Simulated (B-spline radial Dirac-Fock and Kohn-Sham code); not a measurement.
# The N5 (4d5/2) level from Po to Md

Method: Dirac-Fock ΔSCF + Breit + QED. Computed with a radial finite-basis atomic code. Free neutral atoms, energies in eV. The model has no electron correlation. Relaxation, Breit and QED are contributions to the binding energy. "Screened" places the removed electron in the lowest shell with room, a model of an edge from the Fermi level; tabulated edges (Elam, Ravel and Sieber 2002) are for the standard state, and for monatomic gases they compare with the unscreened value. A dash: no value, or a hole state left out as unreliable.

| Z | element | binding | relaxation | Breit | QED | screened | tabulated edge |
| --- | --- | --- | --- | --- | --- | --- | --- |
| 84 | Po | 481.2 | -13.6 | -0.33 | 0.08 | 471.4 | 473 |
| 85 | At | 511.3 | -13.7 | -0.35 | 0.09 | 500.2 | 507 |
| 86 | Rn | 542.1 | -13.8 | -0.38 | 0.09 | 538.6 | 541 |
| 87 | Fr | 578.6 | -13.9 | -0.41 | 0.10 | 574.3 | 577 |
| 88 | Ra | 615.9 | -14.0 | -0.45 | 0.11 | 612.5 | 603 |
| 89 | Ac | 652.6 | -14.3 | -0.49 | 0.11 | 647.4 | 639 |
| 90 | Th | 689.9 | -14.6 | -0.53 | 0.12 | 683.7 | 675.2 |
| 91 | Pa | 716.5 | -15.7 | -0.61 | 0.11 | 711.1 | 708 |
| 92 | U | 748.6 | -16.3 | -0.67 | 0.11 | 743.2 | 736.2 |
| 93 | Np | 780.9 | -16.8 | -0.73 | 0.11 | 775.5 | 771 |
| 94 | Pu | 807.9 | -17.8 | -0.81 | 0.11 | 803.5 | 798 |
| 95 | Am | 840.6 | -18.2 | -0.87 | 0.11 | 836.2 | 829 |
| 96 | Cm | 879.5 | -18.2 | -0.92 | 0.12 | 874.2 | 862 |
| 97 | Bk | 906.8 | -19.0 | -1.00 | 0.11 | 902.6 | 898 |
| 98 | Cf | 940.4 | -19.4 | -1.07 | 0.11 | 936.3 | 930 |
| 99 | Es | 974.4 | -19.8 | -1.14 | 0.12 | 970.4 | – |
| 100 | Fm | 1008.8 | -20.3 | -1.21 | 0.12 | 1004.8 | – |
| 101 | Md | 1043.5 | -20.7 | -1.28 | 0.12 | 1039.7 | – |

Q: With what power of Z do the binding energy and the Breit term grow over this range?

A: Between the end points the binding energy grows as Z^4.20 and the Breit term as Z^7.38.
